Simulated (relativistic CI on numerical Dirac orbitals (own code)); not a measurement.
Th LXXXVII: sensitivity of the levels to the model

Base calculation: Dirac-Coulomb-Breit CI, orbitals from a KLI potential per configuration, a model potential for QED, unscaled Slater integrals.

CI space (outside the closed core 1s2): 2s2, 2s 2p, 2p2, 2p 3s, 2p 3p, 2s 3s, 2s 3p, 2s 3d, 2s 4s, 2s 4p, 2s 4d, 2s 4f, 3s2, 3s 3p, 3p2. Levels of other configurations are missing.

Variants: (1) Breit term removed; (2) non-relativistic limit. Shifts of the energy above 2s2 1S_0, in eV, for the lowest level and the first level of each name with at least 55 % of one term (blank where a level changes its place among those of its configuration and J or its character, or is not in the variant):

| Level | Base | Δ(1) | Δ(2) |
| --- | --- | --- | --- |
| 2s2 1S_0 | 0.0 | 0.0 | 0.0 |
| 2s 2p 3P°_0 | 250.9 | -36.8 | -97.1 |
| 2s 2p 3P°_1 | 290.8 | -26.1 | -137.0 |
| 2p2 3P_0 | 687.9 | -76.7 | -291.4 |
| 2s 2p 3P°_2 | 3956.9 | +15.2 | -3803.1 |
| 2s 2p 1P°_1 | 4075.7 | +8.3 | -3780.0 |
| 2p2 3P_1 | 4334.5 | -29.6 | -3938.0 |
| 2p2 1D_2 | 4351.3 | -14.1 |  |
| 2p2 3P_2 | 8061.1 | +19.7 |  |
| 2p2 1S_0 | 8150.5 | +1.7 | -7599.3 |
| 2s 3s 3S_1 | 17559.1 | +29.9 | -2908.1 |
| 2s 3s 1S_0 | 17608.4 | +26.3 | -2926.6 |
| 2s 3p 3P°_1 | 17670.3 | +21.2 |  |
| 2s 3p 3P°_0 | 17672.4 | +15.7 | -2943.7 |

At this charge energies of transitions that change n are usually good to better than 1 %, and those within a shell (Δn = 0) to a few per cent.

Ionisation energy from the two ground configurations alone: base 30674.4 eV; Breit term removed 30713.1 eV. The NIST ASD value (theoretical) is 30680 eV.

LS names give the leading component of a level, which can be under half, so a name can repeat, a term be missing and a line seem to break the LS rules.

Cost: 3 timed runs behind this took 0.11 to 0.35 s of wall time each, on one thread (processor not recorded).
